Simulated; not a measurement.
Gas-phase electronic energies from the program, PBE0-D4/def2-TZVP geometries. CCSD(T)/CBS is the MP2 limit (def2-TZVPP, def2-QZVPP) plus CCSD(T) − MP2 in def2-TZVPP, frozen cores. This one scheme is used for every species. Functionals use def2-TZVPP. B3LYP here is the variant with VWN-RPA as its local correlation; programs differ in this. Each species was taken in one conformer, which may not be the lowest.

Reaction (ligand exchange at a B–O bond): `BOCO` + `N=CO` → `BN=CO` + `OCO`

Problem. Is it downhill or uphill in electronic energy at CCSD(T)/CBS, and by how much? (Estimate.)

Solution. The calculation gave: Uphill: ΔE = +35.1 kJ/mol.

Problem. What do these levels give: r2SCAN-D4, B3LYP-D4, ωB97X-V, B2PLYP, PBE, PBE0, MP2/def2-TZVPP, SCS-MP2/def2-TZVPP, CCSD(T)/def2-TZVPP, MP2/def2-QZVPP, SCS-MP2/def2-QZVPP, MP2/CBS(def2)? (Best estimate.)

Solution. The calculation gave: r2SCAN-D4 24.5, B3LYP-D4 26.3, ωB97X-V 34.7, B2PLYP 31.3, PBE 17.5, PBE0 23.3, MP2/def2-TZVPP 34.8, SCS-MP2/def2-TZVPP 37.9, CCSD(T)/def2-TZVPP 37.0, MP2/def2-QZVPP 34.0, SCS-MP2/def2-QZVPP 37.2, MP2/CBS(def2) 32.9 kJ/mol.

Largest T1 diagnostic among the species: 0.015.

In def2-TZVPP, CCSD(T) changes the Hartree–Fock value by −9.5 kJ/mol (the triples alone add −1.3 kJ/mol) and MP2 changes it by −11.7 kJ/mol. From PBE to PBE0 (25 % exact exchange), in def2-TZVPP and without D4, ΔE moves by +5.7 kJ/mol.

Wall-clock times of runs on species here (6 to 9 atoms): PBE0-D4/def2-TZVPP single point (4 runs), 0.85 to 3.5 s each on 2 threads; CCSD(T)/def2-QZVPP single point (2 runs), 3.1 s to 9.2 min each on 2 threads, plus one NVIDIA H100 GPU for one of the runs. They ran on various AMD EPYC, Arm Neoverse and Intel Xeon processors. The hosts and some GPUs were shared with other jobs. The program was a development build.
